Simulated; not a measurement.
Reaction (ligand exchange at the In–N bond): `O=C=[N][InH2]` + `N=C(O)O` → `N=C(O)[O][InH2]` + `N=C=O`

Program: an electronic-structure code. Geometries: PBE0-D4/def2-TZVP. ΔE: electronic, gas phase. CCSD(T)/CBS is the MP2 limit (def2-TZVPP, def2-QZVPP) plus CCSD(T) − MP2 in def2-TZVPP, frozen cores. This one scheme is used for every species. Functionals use def2-TZVPP. HSE06 is defined as in plane-wave codes. Elements past krypton have def2 core potentials. For In outer-core shells are correlated without core-valence functions, which leaves a few kJ/mol of doubt a bond. One conformer a species, not always the lowest.

Q: Is it downhill or uphill in electronic energy at CCSD(T)/CBS, and by how much? (An estimate is asked.)

A: Computed: Uphill: ΔE = +20.0 kJ/mol.

Q: What do these levels give: PBE-D4, B97M-V, r2SCANh-D4, CAM-B3LYP-D4, r2SCAN, r2SCANh, r2SCAN0, HSE06, BHLYP, CAM-B3LYP, CCSD(T)/def2-TZVPP, HF/CBS(def2)? (An estimate is asked.)

A: Computed: PBE-D4 16.3, B97M-V 18.9, r2SCANh-D4 21.1, CAM-B3LYP-D4 20.3, r2SCAN 19.3, r2SCANh 21.7, r2SCAN0 25.0, HSE06 25.2, BHLYP 27.7, CAM-B3LYP 22.3, CCSD(T)/def2-TZVPP 24.1, HF/CBS(def2) 36.1 kJ/mol.

Largest T1 diagnostic among the species: 0.018.

In def2-TZVPP, CCSD(T) changes the Hartree–Fock value by −13.3 kJ/mol (the triples alone add −2.7 kJ/mol) and MP2 changes it by −10.8 kJ/mol. From PBE to PBE0 (25 % exact exchange), in def2-TZVPP and without D4, ΔE moves by +6.6 kJ/mol. At CCSD(T), def2-SVP lies +5.5 kJ/mol from the extrapolated value and def2-TZVPP +4.1 kJ/mol.

Wall times of runs on species here (4 to 9 atoms): CCSD(T)/def2-SVP single point (4 runs), 0.55 to 12 s each on 2 to 4 threads; PBE0-D4/def2-TZVP vibrational analysis (4 runs), 16 s to 1.8 min each on 2 to 4 threads, plus one NVIDIA H100 GPU for one of the runs. They ran on various AMD EPYC, Arm Neoverse and Intel Xeon processors (where recorded). Some hosts and some GPUs were shared, so the times are rough. The program was a development build.
